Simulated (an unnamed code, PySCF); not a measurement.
Process, species as SMILES: [C][C][Si] -> [C]1[C][Si]1
Geometries: B3LYP-D3(BJ)/def2-TZVP minima from the unnamed code (def2-SVP for the largest species), a single conformer each. At least one Hartree-Fock reference is unstable in the largest basis.

Quantity: isomerisation energy (enthalpy at 298 K, with B3LYP-D3(BJ) rigid-rotor harmonic-oscillator terms), in kcal/mol. Frozen core in correlated methods unless marked; unrestricted references for open shells; no spin-orbit coupling. Non-relativistic. CBS marks a two-point X^-3 extrapolation of the correlation energy; Hartree-Fock from the larger set.

CCSD(T)/CBS(aug-cc-pV(T+d)Z,aug-cc-pV(Q+d)Z) (unnamed code) gives -5.6 kcal/mol.

Problem. Another calculation gave -4.7 kcal/mol. Which level was it?
A. M06-2X/def2-TZVPD (PySCF)
B. PW6B95/def2-TZVPD (PySCF)
C. BLYP/def2-TZVPD (unnamed code)
D. B2PLYP/def2-TZVPD (unnamed code)

Solution. B, PW6B95/def2-TZVPD (PySCF). The others give 2.0 (BLYP), -1.7 (B2PLYP), -7.3 (M06-2X) kcal/mol.
